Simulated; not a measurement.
Reactions of `[AlH2][CH2][SiH2][SiH3]`.

Program: an electronic-structure code. Geometries: PBE0-D4/def2-TZVP. ΔE: electronic, gas phase. CCSD(T)/CBS is the MP2 limit (def2-TZVPP, def2-QZVPP) plus CCSD(T) − MP2 in def2-TZVPP, frozen cores. This one scheme is used for every species, atoms too. For atomizations the MP2-based limit and the directly extrapolated one differ by several kJ/mol either way, and by 10 to 25 for some Ge, Se and Sn compounds, so smaller differences from it don't rank the levels. Double bonds are as drawn, so ΔE can hold a change between cis and trans. DFT in def2-TZVPP. Open shells (•) are unrestricted, without spin–orbit coupling. Spin–orbit coupling would lower the free atoms: a little for Al, C, Si. Bonds to Se are less sure, by a few kJ/mol each and by 10 to 20 or more in all where they break to atoms, as the def2 sets lack core-valence functions. Scalar relativity is left out up to krypton. Each species was taken in one conformer, which may not be the lowest. Close contacts that the SMILES don't draw, and that count in the energies: Se···Al 2.70 Å in `[AlH2][CH2][SiH2][SeH]`.

| reaction | PBE-D4 (eV) | CCSD/CBS(def2) (eV) |
| --- | --- | --- |
| `[AlH2][CH2][SiH2][SiH3]` + H₂Se → `[AlH2][CH2][SiH2][SeH]` + SiH₄ | -0.89 | -1.02 |
| `[AlH2][CH2][SiH2][SiH3]` + `C/C=N\[SiH3]` → `[SiH3]/N=C\[SiH2][SiH3]` + `C[CH2][AlH2]` | 0.77 | 0.73 |
| `[AlH2][CH2][SiH2][SiH3]` + `C/C=N/C` → `C/C=N/C[SiH3]` + `[AlH2][CH2][SiH3]` | 0.33 | 0.13 |
| `[AlH2][CH2][SiH2][SiH3]` + NH₃ → `N[SiH2][SiH3]` + `[CH3][AlH2]` | -0.10 | -0.27 |
| `[AlH2][CH2][SiH2][SiH3]` + `N[SiH2][SiH3]` → `[SiH3][SiH2]N[SiH2][SiH3]` + `[CH3][AlH2]` | -0.25 | -0.41 |
| `[AlH2][CH2][SiH2][SiH3]` + `FCO[SiH3]` → `FCO[SiH2][SiH3]` + `[AlH2][CH2][SiH3]` | 0.16 | 0.09 |
| `[AlH2][CH2][SiH2][SiH3]` + NH₃ → `N[SiH2][CH2][AlH2]` + SiH₄ | -0.19 | -0.50 |
| `[AlH2][CH2][SiH2][SiH3]` + `O=C[SiH](F)[SiH3]` → `O=C[SiH]([SiH3])[SiH3]` + `F[SiH2][CH2][AlH2]` | -0.17 | -0.27 |
| `[AlH2][CH2][SiH2][SiH3]` + `CN(C)BN` → `N[SiH2][CH2][AlH2]` + `CN(C)B[SiH3]` | 0.73 | 0.54 |
| `[AlH2][CH2][SiH2][SiH3]` → Al• + C• + 9 H• + 2 Si• | 40.57 | 40.62 |

Task: Give the CCSD(T)/CBS values in the same order. (Best estimate.)

Result: the program gave: -1.03, 0.74, 0.16, -0.21, -0.38, 0.12, -0.44, -0.25, 0.55, 40.99 eV.

Largest T1 diagnostic: 0.018, for Al•.

Wall-clock times of runs on species here (3 to 16 atoms): PBE-D4/def2-TZVPP single point (22 runs), 0.6 to 6.5 s each on 2 to 4 threads, plus one NVIDIA H100 GPU for one of the runs; CCSD(T)/def2-QZVPP single point (5 runs), 7.5 s to 6.2 min each on 2 threads, plus one NVIDIA H100 GPU for one of the runs; PBE0-D4/def2-TZVP relaxation (22 runs), 2 s to 2.7 min each on 2 to 4 threads, plus one NVIDIA H100 GPU for one of the runs; PBE0-D4/def2-TZVP vibrational analysis (16 runs), 4.5 s to 3.2 min each on 2 to 4 threads, plus one NVIDIA H100 GPU for one of the runs. They ran on various AMD EPYC, Arm Neoverse and Intel Xeon processors (where recorded). Some hosts and some GPUs were shared, so the times are rough. The program was a development build.
